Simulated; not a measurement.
Basis-set extrapolation for C7H7+ (`c1ccc[cH+]cc1`) (PBE0-D4/def2-TZVP geometry, frozen core). Multiplicity 1, RHF reference.

```json
{"": "HF", "def2-TZVPP": "-268.988518", "def2-QZVPP": "-268.999638"}
{"": "MP2 correlation", "def2-TZVPP": "-1.074369", "def2-QZVPP": "-1.142172"}
{"": "CCSD(T) correlation", "def2-TZVPP": "-1.163725", "def2-QZVPP": "not run"}
```

Energies in hartree. Use E(X) = E(∞) + A·exp(−7.88·√X) for Hartree–Fock and E(X) = E(∞) + B·X^(−2.97) for correlation, with X = 3 and 4, and add CCSD(T) minus MP2 of the smaller set to the MP2 limit.

**Question.** What is the CCSD(T) energy at the basis-set limit?

**Answer.** HF limit: -268.999638 + (-0.011120) × 0.13774 = -269.00117. MP2 limit: -1.142172 + (-0.067803) × 0.74074 = -1.19240. Higher-order term: -1.163725 − (-1.074369) = -0.08936. Total: -270.28293 hartree, 343.1 kJ/mol below CCSD(T)/def2-TZVPP.

Wall times of runs on this molecule (14 atoms): PBE0-D4/def2-TZVPP single point, 4.2 s; CCSD(T)/def2-TZVPP single point, 19 min. They ran on 4 threads of Arm Neoverse V2. The hosts were shared, and the program was a development build.
